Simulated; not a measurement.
The same ligand exchange along the group O, S, Se.

Gas-phase electronic energies from the program, PBE0-D4/def2-TZVP geometries. CCSD(T)/CBS is the MP2 limit (def2-TZVPP, def2-QZVPP) plus CCSD(T) − MP2 in def2-TZVPP, frozen cores. This one scheme is used for every species. DFT in def2-TZVPP. For Se outer-core shells are correlated without core-valence functions, which leaves a few kJ/mol of doubt a bond. Scalar relativity is left out up to krypton. Each species was taken in one conformer, which may not be the lowest.

```tsv
reaction	RPA@PBE/def2-TZVPP (kJ/mol)	revPBE-D4 (kJ/mol)	LDA (SPW92) (kJ/mol)	ωB97M-V (kJ/mol)
`CN[SiH2]O` + H–F → `CN[SiH2]F` + H₂O	-50	-47	-46	-51
`CN[SiH2]S` + H–F → `CN[SiH2]F` + H₂S	-98	-77	-85	-96
`CN[SiH2][SeH]` + H–F → `CN[SiH2]F` + H₂Se	-89	-67	-77	-88
```

Task: Give the CCSD(T)/CBS values in the same order. (Best estimate.)

Result: Computed: -51, -91, -80 kJ/mol.

Largest T1 diagnostic: 0.011, for `CN[SiH2]F`.

Wall-clock times of runs on species here: PBE0-D4/def2-TZVP vibrational analysis (8 runs), 0.8 s to 3.2 min each. They ran on 2 to 4 threads of various AMD EPYC, Arm Neoverse and Intel Xeon processors (where recorded). Some shared hosts; development build.
